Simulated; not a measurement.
Several starts with the same atoms were relaxed. VO2F. Multiplicity 1 throughout.

Level of theory: PBE0-D3(BJ)/def2-TZVP, restricted.

```tsv
	start	first stationary point	final structure	point group	ΔE (kcal/mol)
A	pyramidal, angles summing to 284°	minimum	same bonds, pyramidal, angles summing to 349°	Cs	0.0
B	T-shaped, trans F/O	minimum	same bonds, pyramidal, angles summing to 349°	Cs	0.0
C	trigonal planar	first-order saddle (C2v; trigonal planar; against the end: another conformation or arrangement)	same bonds, pyramidal, angles summing to 349°	Cs	0.0
D	T-shaped, trans O/O	minimum	same bonds, pyramidal, angles summing to 349°	Cs	0.0
```

A symmetric start tends to keep its symmetry and may stop on a saddle point; such points were followed down their imaginary modes. ΔE is the electronic energy of the final structure above the lowest one found. Bonds are judged by distance (1.2 times the sum of covalent radii, 1.32 for bridging hydrogen, 1.5 where pieces are held stiffly; atoms across a flat four-ring of two O, N, S or halogen bridges, and doubly bridged s-block atoms, are not joined). These are local relaxations, not a global search.
B, D: The run left the plane of its flat start without a push: numerical noise or an electronic solution of lower symmetry broke it.
